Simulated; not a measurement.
Results of a calculation; reference values are marked as such.
Q: Coulomb parameter of the 5f shell of the einsteinium ion Es2+ in the model configuration [Rn] 5f9.5 7s1.5, as a second difference U = [E(n + 0.25) + E(n - 0.25) - 2 E(n)] / (0.25)^2 with all orbitals relaxed. "Bare": the charge of the atom changes with n. "Screened": the 7s shell takes up the change at fixed total charge, which measures U(5f,5f) + U(7s,7s) - 2 U(5f,7s). Code: a radial shooting solver on a logarithmic mesh with Libxc functionals. Model: Dirac Kohn-Sham, LDA (Slater exchange, Perdew-Wang correlation), spin-unpolarised, spherical densities, finite nucleus; open shells are shared between the two j in proportion to 2j + 1; Fermi nuclear charge, rms radius 5.85 fm (estimated from 0.836 A^(1/3) + 0.57 fm). Estimate both.

A: U(bare) = 14.993 eV, U(screened by 7s) = 4.731 eV.

Cost: 5 timed runs behind this needed 0.26 s of wall time each, on one thread of Arm Neoverse N1. The hosts were shared with other jobs.
